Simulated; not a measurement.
A short molecular-dynamics run on (NMe2)2Ti(OSiH2)2O (C4H16N2O3Si2Ti).

```yaml
crystal:
  periodic: [false, false, false]
  atoms:
    - {symbol: Ti, position_ang: [-0.132245, 0.074538, 0.009194]}
    - {symbol: N, position_ang: [0.971276, -1.468390, -0.099203]}
    - {symbol: C, position_ang: [2.408657, -1.561759, -0.223593]}
    - {symbol: C, position_ang: [0.302348, -2.754135, -0.044422]}
    - {symbol: N, position_ang: [1.008338, 1.579496, -0.095151]}
    - {symbol: C, position_ang: [1.569209, 2.210375, 1.082715]}
    - {symbol: C, position_ang: [1.322025, 2.232198, -1.350468]}
    - {symbol: O, position_ang: [-1.415763, 0.030047, -1.313632]}
    - {symbol: Si, position_ang: [-3.088695, -0.066186, -1.260783]}
    - {symbol: O, position_ang: [-3.586321, -0.065278, 0.344010]}
    - {symbol: Si, position_ang: [-2.789482, -0.069434, 1.823446]}
    - {symbol: O, position_ang: [-1.137466, 0.021845, 1.554239]}
    - {symbol: H, position_ang: [2.866473, -2.110783, 0.636517]}
    - {symbol: H, position_ang: [2.860352, -0.551176, -0.262725]}
    - {symbol: H, position_ang: [2.711929, -2.110249, -1.149893]}
    - {symbol: H, position_ang: [0.640658, -3.364503, 0.828572]}
    - {symbol: H, position_ang: [-0.797370, -2.627127, 0.051225]}
    - {symbol: H, position_ang: [0.484737, -3.359246, -0.966365]}
    - {symbol: H, position_ang: [1.249913, 1.675062, 2.001355]}
    - {symbol: H, position_ang: [1.240493, 3.273386, 1.181957]}
    - {symbol: H, position_ang: [2.686195, 2.210917, 1.058971]}
    - {symbol: H, position_ang: [0.978749, 3.295435, -1.364313]}
    - {symbol: H, position_ang: [2.421256, 2.237622, -1.550152]}
    - {symbol: H, position_ang: [0.826530, 1.710761, -2.196019]}
    - {symbol: H, position_ang: [-3.547893, -1.343600, -1.902254]}
    - {symbol: H, position_ang: [-3.688965, 1.124226, -1.948944]}
    - {symbol: H, position_ang: [-3.121786, -1.345748, 2.540790]}
    - {symbol: H, position_ang: [-3.243183, 1.121714, 2.614954]}
basis:
  gaussian: {orbitals: "6-31G*"}
hamiltonian: {xc: {name: revPBE}}
md: {timestep: 2 fs, n_steps: 15, ensemble: nve, temperature: 300, initial_velocities: maxwell_boltzmann, seed: 735}
scf: {omitted_lower_state_checks: [starts]}
```

```sh
$ dft run in.yaml --threads 2 --pin off --events-out ev --progress --plain --max-ram 31744MiB --backend cuda --devices 0, --max-vram 18GiB
```

```tsv
step	time (fs)	potential energy (eV)	kinetic (eV)	T (K)	conserved (eV)
0	0.0	-52396.5574	1.0082	300	-52395.5492
1	2.0	-52396.3309	0.8232	245	-52395.5076
2	4.0	-52396.1603	0.6434	191	-52395.5170
3	6.0	-52396.0083	0.4918	146	-52395.5165
4	8.0	-52395.8864	0.3942	117	-52395.4923
5	10.0	-52396.0512	0.5186	154	-52395.5326
6	12.0	-52396.0277	0.5150	153	-52395.5126
7	14.0	-52396.0390	0.5271	157	-52395.5119
8	16.0	-52396.0956	0.5653	168	-52395.5303
9	18.0	-52395.9964	0.5004	149	-52395.4960
10	20.0	-52396.1207	0.5937	177	-52395.5270
11	22.0	-52396.1118	0.5853	174	-52395.5264
12	24.0	-52395.9749	0.4692	140	-52395.5057
13	26.0	-52395.9410	0.4148	123	-52395.5262
14	28.0	-52395.8176	0.3227	96	-52395.4949
15	30.0	-52395.9618	0.4493	134	-52395.5125
```

Velocities are drawn at the set temperature; a run this short doesn't reach equilibrium.

The 6-31G sets use Cartesian d functions.

Frames (Å, forces in eV/Å):

```xyz
28
time=0.0 fs
Ti   -0.132    0.075    0.009   -0.175   -0.018    0.017
N     0.971   -1.468   -0.099   -0.040    0.186    0.002
C     2.409   -1.562   -0.224    0.581   -0.090   -0.053
C     0.302   -2.754   -0.044   -0.238   -0.524    0.015
N     1.008    1.579   -0.095   -0.112   -0.155    0.004
C     1.569    2.210    1.083    0.231    0.289    0.447
C     1.322    2.232   -1.350    0.135    0.303   -0.480
O    -1.416    0.030   -1.314   -0.227    0.000   -0.288
Si   -3.089   -0.066   -1.261    0.220    0.024    0.156
O    -3.586   -0.065    0.344   -0.153   -0.007    0.016
Si   -2.789   -0.069    1.823    0.184    0.024   -0.193
O    -1.137    0.022    1.554   -0.171    0.000    0.327
H     2.866   -2.111    0.637   -0.075    0.077   -0.103
H     2.860   -0.551   -0.263   -0.089   -0.188    0.008
H     2.712   -2.110   -1.150   -0.058    0.077    0.115
H     0.641   -3.365    0.829   -0.043    0.101   -0.114
H    -0.797   -2.627    0.051    0.197   -0.040   -0.017
H     0.485   -3.359   -0.966   -0.023    0.102    0.124
H     1.250    1.675    2.001    0.056    0.089   -0.162
H     1.240    3.273    1.182    0.032   -0.155   -0.022
H     2.686    2.211    1.059   -0.164   -0.009   -0.004
H     0.979    3.295   -1.364    0.039   -0.162    0.015
H     2.421    2.238   -1.550   -0.160   -0.011    0.037
H     0.827    1.711   -2.196    0.087    0.085    0.151
H    -3.548   -1.344   -1.902   -0.012    0.031    0.000
H    -3.689    1.124   -1.949   -0.006   -0.030    0.003
H    -3.122   -1.346    2.541   -0.011    0.029    0.001
H    -3.243    1.122    2.615   -0.006   -0.029   -0.003
28
time=4.0 fs
Ti   -0.130    0.068    0.001   -0.109   -0.001    0.751
N     0.984   -1.457   -0.094    0.060   -0.558   -0.044
C     2.434   -1.576   -0.220   -0.047    1.062   -0.589
C     0.275   -2.751   -0.057    1.386   -0.195    0.113
N     0.984    1.588   -0.098    0.217    0.423    0.470
C     1.569    2.215    1.079    0.603    0.464    1.228
C     1.312    2.246   -1.337    0.492    0.157   -1.006
O    -1.384    0.019   -1.303   -1.746   -0.209   -0.972
Si   -3.108   -0.067   -1.291    0.873   -0.047    1.357
O    -3.564   -0.044    0.355   -0.199   -0.098   -0.864
Si   -2.796   -0.071    1.839    0.313    0.375   -0.069
O    -1.135    0.001    1.566   -0.361   -0.045    0.289
H     2.927   -2.109    0.591    0.030   -0.459    0.724
H     2.866   -0.541   -0.226   -0.119   -0.573   -0.163
H     2.723   -2.101   -1.154    0.002    0.078   -0.116
H     0.599   -3.310    0.841    0.295   -0.313   -0.004
H    -0.779   -2.620    0.131   -0.952    0.178   -0.421
H     0.495   -3.377   -0.972   -0.397    0.360    0.465
H     1.311    1.716    2.054   -0.187   -0.011   -0.747
H     1.310    3.297    1.234   -0.288   -0.339   -0.370
H     2.688    2.222    1.068   -0.127   -0.193   -0.308
H     0.956    3.285   -1.456   -0.089    0.219    0.410
H     2.387    2.232   -1.591    0.466    0.230    0.555
H     0.931    1.721   -2.208   -0.798   -0.545   -0.290
H    -3.663   -1.399   -1.803    0.307    0.574   -0.161
H    -3.653    1.187   -1.944    0.046   -0.411   -0.043
H    -3.184   -1.280    2.640    0.109   -0.187   -0.170
H    -3.325    1.109    2.608    0.219    0.064   -0.028
28
time=8.0 fs
Ti   -0.128    0.062   -0.006   -0.169    0.052    1.220
N     0.998   -1.451   -0.089    0.189   -0.899   -0.166
C     2.459   -1.580   -0.222   -0.400   -1.134    0.634
C     0.262   -2.748   -0.066   -0.639    1.093    2.109
N     0.962    1.600   -0.096    0.385    0.670    0.504
C     1.577    2.225    1.088    0.580    0.200   -0.537
C     1.307    2.261   -1.337    0.173   -0.674   -2.045
O    -1.369    0.006   -1.301   -2.374   -0.306   -1.327
Si   -3.122   -0.068   -1.314    1.571    0.144    2.484
O    -3.543   -0.024    0.359   -0.248   -0.169   -1.200
Si   -2.801   -0.071    1.855    0.291    0.435   -0.101
O    -1.137   -0.020    1.581   -0.341   -0.026    0.177
H     2.978   -2.159    0.626   -0.737    0.383   -0.644
H     2.864   -0.589   -0.212    0.549    0.935   -0.105
H     2.734   -2.082   -1.172    0.054   -0.023   -0.026
H     0.594   -3.296    0.846    0.052   -0.217   -0.221
H    -0.864   -2.593    0.144    1.306   -0.114   -0.724
H     0.454   -3.358   -0.933   -0.081   -0.475   -0.911
H     1.340    1.744    2.020   -0.577   -0.746    0.641
H     1.336    3.283    1.234   -0.463    0.479   -0.258
H     2.677    2.206    1.034    0.363   -0.133   -0.254
H     0.924    3.298   -1.488    0.031   -0.134    0.428
H     2.407    2.259   -1.553   -0.117    0.247    0.506
H     0.932    1.669   -2.240   -0.079    0.434    0.949
H    -3.735   -1.376   -1.731    0.245    0.199   -0.507
H    -3.612    1.193   -1.947   -0.117   -0.182   -0.258
H    -3.229   -1.240    2.712    0.217   -0.188   -0.363
H    -3.374    1.106    2.597    0.335    0.148   -0.005
28
time=12.0 fs
Ti   -0.127    0.055   -0.008   -0.290    0.201    1.324
N     1.013   -1.455   -0.086    0.068   -0.647   -0.242
C     2.480   -1.594   -0.218   -0.539    1.280   -0.728
C     0.245   -2.735   -0.053    2.231   -0.420   -0.495
N     0.944    1.620   -0.088    0.324    0.375    0.258
C     1.591    2.237    1.093   -0.148   -0.331    0.049
C     1.306    2.269   -1.359    0.315    0.123    0.841
O    -1.376   -0.009   -1.312   -2.045   -0.336   -1.146
Si   -3.127   -0.069   -1.324    1.872    0.495    2.726
O    -3.525   -0.006    0.351   -0.295   -0.214   -0.927
Si   -2.804   -0.069    1.870    0.293    0.496   -0.518
O    -1.141   -0.042    1.597   -0.156   -0.009   -0.026
H     2.934   -2.168    0.591    0.135   -0.357    0.456
H     2.922   -0.549   -0.214   -0.282   -0.915    0.040
H     2.752   -2.064   -1.193   -0.006   -0.026    0.192
H     0.599   -3.317    0.824   -0.163   -0.185   -0.065
H    -0.803   -2.574    0.059   -1.249    0.342    0.147
H     0.394   -3.378   -0.985   -0.019    0.592    0.628
H     1.298    1.687    2.038    0.198    0.446   -0.707
H     1.301    3.317    1.195    0.127   -0.408    0.034
H     2.704    2.171    0.965   -0.344    0.143    0.238
H     0.894    3.297   -1.458    0.028   -0.037    0.101
H     2.417    2.322   -1.443   -0.197    0.045   -0.160
H     0.911    1.663   -2.161   -0.191   -0.293   -0.766
H    -3.772   -1.326   -1.735    0.049   -0.365   -0.636
H    -3.589    1.172   -1.989   -0.205    0.065   -0.294
H    -3.242   -1.229    2.731    0.172   -0.193   -0.364
H    -3.374    1.125    2.585    0.317    0.133    0.041
28
time=16.0 fs
Ti   -0.126    0.050   -0.007   -0.582    0.211    1.035
N     1.029   -1.466   -0.086   -0.095    0.007   -0.201
C     2.493   -1.595   -0.221   -0.886   -0.545    0.020
C     0.250   -2.725   -0.044   -0.139    0.256   -0.533
N     0.929    1.643   -0.078    0.138   -0.367   -0.231
C     1.603    2.245    1.098   -0.740   -0.309   -1.140
C     1.306    2.277   -1.374   -0.746   -0.356    1.344
O    -1.403   -0.028   -1.334   -0.974   -0.249   -0.555
Si   -3.123   -0.067   -1.320    1.065    0.273    1.455
O    -3.510    0.010    0.334   -0.394   -0.211   -0.193
Si   -2.806   -0.064    1.882    0.363    0.558   -1.118
O    -1.147   -0.064    1.613    0.156    0.069   -0.278
H     2.899   -2.217    0.605    0.140    0.049   -0.088
H     2.953   -0.610   -0.209    0.143    0.444    0.208
H     2.771   -2.053   -1.189    0.017   -0.242   -0.043
H     0.580   -3.366    0.793   -0.264   -0.016    0.241
H    -0.858   -2.516   -0.013    0.718   -0.047    0.484
H     0.336   -3.329   -0.970    0.376    0.034   -0.165
H     1.276    1.680    1.979    0.178    0.150    0.350
H     1.280    3.306    1.163    0.306   -0.011    0.335
H     2.694    2.157    0.930    0.100    0.233    0.405
H     0.867    3.291   -1.414   -0.068    0.111   -0.281
H     2.403    2.391   -1.357    0.185   -0.194   -0.683
H     0.874    1.633   -2.167    0.535    0.414   -0.200
H    -3.795   -1.319   -1.829    0.325    0.105   -0.156
H    -3.594    1.154   -2.070   -0.052   -0.181    0.113
H    -3.231   -1.248    2.696   -0.003   -0.184   -0.196
H    -3.325    1.163    2.580    0.196   -0.002    0.071
28
time=20.0 fs
Ti   -0.128    0.045   -0.002   -0.876    0.129    0.588
N     1.044   -1.476   -0.088   -0.203    0.663    0.021
C     2.496   -1.601   -0.225   -0.109   -0.931    0.596
C     0.256   -2.712   -0.041   -0.501    0.073   -0.235
N     0.917    1.663   -0.070    0.154   -0.854   -0.647
C     1.607    2.250    1.088   -0.690   -0.399   -0.813
C     1.299    2.281   -1.371   -0.564    0.078    0.910
O    -1.438   -0.050   -1.361    0.620   -0.115    0.160
Si   -3.113   -0.063   -1.307    0.081   -0.048   -0.128
O    -3.498    0.025    0.316   -0.533   -0.141    0.786
Si   -2.806   -0.055    1.887    0.364    0.332   -1.528
O    -1.151   -0.084    1.626    0.483    0.136   -0.539
H     2.888   -2.263    0.613   -0.036    0.476   -0.577
H     2.998   -0.622   -0.174   -0.160    0.055    0.106
H     2.790   -2.074   -1.188   -0.069   -0.050    0.040
H     0.522   -3.412    0.791   -0.112    0.412   -0.044
H    -0.843   -2.459   -0.013    0.667   -0.180    0.429
H     0.331   -3.275   -0.980    0.328   -0.310   -0.408
H     1.279    1.695    1.968    0.108   -0.020    0.535
H     1.301    3.297    1.178    0.104    0.494    0.286
H     2.697    2.176    0.952    0.264    0.076    0.183
H     0.834    3.296   -1.409    0.101   -0.159   -0.324
H     2.405    2.433   -1.368   -0.227   -0.272   -0.497
H     0.905    1.654   -2.212    0.486    0.455    0.302
H    -3.771   -1.299   -1.947    0.412    0.304    0.372
H    -3.608    1.113   -2.135    0.018   -0.107    0.417
H    -3.219   -1.293    2.630   -0.127    0.039   -0.084
H    -3.248    1.200    2.585    0.016   -0.136    0.092
28
time=24.0 fs
Ti   -0.132    0.040    0.005   -1.003    0.010    0.147
N     1.057   -1.480   -0.089   -0.348    0.970    0.267
C     2.497   -1.618   -0.223    0.144    0.703   -0.491
C     0.260   -2.700   -0.042    1.138   -0.740   -1.440
N     0.906    1.674   -0.069    0.308   -0.873   -0.583
C     1.602    2.250    1.070   -0.123    0.348    1.260
C     1.286    2.288   -1.356    0.176    0.763    0.630
O    -1.468   -0.072   -1.387    2.201    0.030    0.731
Si   -3.102   -0.059   -1.295   -0.420   -0.016   -0.759
O    -3.492    0.038    0.305   -0.638   -0.033    1.523
Si   -2.803   -0.045    1.885    0.328   -0.051   -1.684
O    -1.151   -0.104    1.634    0.676    0.163   -0.710
H     2.881   -2.257    0.557    0.439   -0.600    0.833
H     3.022   -0.623   -0.125   -0.511   -0.664   -0.206
H     2.799   -2.103   -1.182   -0.124    0.215   -0.006
H     0.453   -3.405    0.789    0.428    0.124    0.139
H    -0.765   -2.420    0.049   -1.400    0.172    0.022
H     0.371   -3.258   -1.034   -0.168    0.205    0.841
H     1.300    1.713    2.023    0.228    0.388   -0.752
H     1.341    3.342    1.232    0.073   -0.582   -0.190
H     2.727    2.206    1.001   -0.516   -0.124   -0.177
H     0.813    3.284   -1.450    0.020    0.147   -0.030
H     2.382    2.435   -1.449    0.032   -0.044    0.235
H     0.999    1.726   -2.232   -0.516   -0.714   -0.428
H    -3.688   -1.242   -2.013   -0.001   -0.326    0.386
H    -3.621    1.060   -2.141   -0.111    0.413    0.314
H    -3.226   -1.331    2.551   -0.159    0.273    0.019
H    -3.168    1.218    2.605   -0.154   -0.156    0.108
28
time=30.0 fs
Ti   -0.145    0.033    0.016   -0.735   -0.040   -0.356
N     1.069   -1.466   -0.086   -0.420    0.580    0.197
C     2.500   -1.643   -0.221    0.381   -0.598    0.867
C     0.272   -2.688   -0.064   -1.083    0.576    1.224
N     0.895    1.672   -0.078    0.239   -0.500    0.075
C     1.593    2.260    1.065    0.104   -0.059    0.306
C     1.266    2.308   -1.333    0.100   -0.122   -1.720
O    -1.471   -0.104   -1.411    2.611    0.281    1.032
Si   -3.091   -0.054   -1.284   -0.732    0.112   -0.865
O    -3.494    0.057    0.315   -0.587    0.120    1.087
Si   -2.796   -0.031    1.864    0.397   -0.205   -1.203
O    -1.138   -0.130    1.634    0.512    0.222   -0.637
H     2.930   -2.325    0.591   -0.437    0.463   -0.579
H     2.991   -0.672   -0.099    0.181    0.185   -0.175
H     2.786   -2.098   -1.191   -0.009    0.055   -0.112
H     0.468   -3.355    0.814    0.372    0.161   -0.266
H    -0.812   -2.382    0.110    0.731   -0.500   -0.551
H     0.386   -3.237   -0.992   -0.178   -0.525   -0.610
H     1.349    1.773    2.003   -0.434   -0.570    0.440
H     1.392    3.315    1.253   -0.479    0.681   -0.305
H     2.688    2.208    1.008    0.453   -0.245   -0.456
H     0.786    3.300   -1.508    0.078   -0.094    0.323
H     2.365    2.435   -1.488   -0.055    0.123    0.607
H     1.017    1.707   -2.256   -0.379    0.043    0.796
H    -3.582   -1.264   -2.013   -0.311   -0.302    0.334
H    -3.673    1.096   -2.063    0.007    0.166    0.269
H    -3.281   -1.319    2.448   -0.124    0.090    0.277
H    -3.093    1.203    2.662   -0.202   -0.099    0.001
```

Hardware: 2 threads of AMD EPYC 7R13 on a shared host and a share (18 GiB) of an NVIDIA H100 80GB HBM3. Wall time 33 s, peak host memory 0.95 GiB.
